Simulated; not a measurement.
`[OH][Zr]([OH])([F])[F]` + `[CH3][Sc]([CH3])[NH2]` → `[NH2][Zr]([OH])([F])[F]` + `[CH3][Sc]([CH3])[OH]`  (redistribution)

Gas-phase electronic energies from the program, PBE0-D4/def2-TZVP geometries. CCSD(T)/CBS adds triple-zeta CCSD(T) − MP2 to the extrapolated MP2 energy (def2 sets, frozen cores). DFT in def2-TZVPP. Elements past krypton have def2 core potentials. For Sc, Zr outer-core shells are correlated without core-valence functions, which leaves a few kJ/mol of doubt a bond. Scalar relativity is left out up to krypton. One conformer a species, not always the lowest.

Is it downhill or uphill in electronic energy at CCSD(T)/CBS, and by how much? (Estimate.)

The calculation gave: Downhill: ΔE = -5.8 kJ/mol.

What do these levels give: PBE0-D4, BHLYP-D4, r2SCAN, r2SCANh, CCSD(T)/def2-SVP, MP2/def2-QZVPP? (Best estimate.)

The calculation gave: PBE0-D4 -3.3, BHLYP-D4 -4.6, r2SCAN -1.4, r2SCANh -2.3, CCSD(T)/def2-SVP -9.3, MP2/def2-QZVPP -6.5 kJ/mol.

What do rigid-rotor, harmonic-oscillator terms from PBE0-D4/def2-TZVP frequencies (298.15 K, 1 bar) make of the CCSD(T)/CBS value? (Best estimate.)

The calculation gave: ΔZPE = +0.4 kJ/mol, ΔH = -5.2 kJ/mol, ΔS = 12 J/(mol·K), ΔG = -8.8 kJ/mol. Modes under 50 cm⁻¹ make the entropy rough.

Largest T1 diagnostic among the species: 0.017.

Leaving LDA and LC-ωPBE aside and taking each functional with its dispersion term where it has one, the values, not all of them listed here, spread over 4.2 kJ/mol, from PBE-QIDH to B97M-V. At CCSD(T), def2-SVP lies −3.5 kJ/mol from the extrapolated value and def2-TZVPP −0.6 kJ/mol. From BLYP to BHLYP (50 % exact exchange), in def2-TZVPP and without D4, ΔE moves by −3.0 kJ/mol.

Wall times of runs on species here (7 to 12 atoms): LC-wPBE/def2-TZVPP single point (4 runs), 1.9 to 3.4 s each; BHLYP-D4/def2-TZVPP single point (4 runs), 2.1 to 4 s each; CCSD(T)/def2-SVP single point (4 runs), 5.5 to 8.5 s each; MP2/def2-QZVPP single point (4 runs), 10 to 24 s each; PBE0-D4/def2-TZVP relaxation (4 runs), 23 to 40 s each; CCSD(T)/def2-TZVPP single point (4 runs), 2.4 to 4.2 min each. They ran on 4 threads of Arm Neoverse V1 or Arm Neoverse V2. The hosts were shared, and the program was a development build.
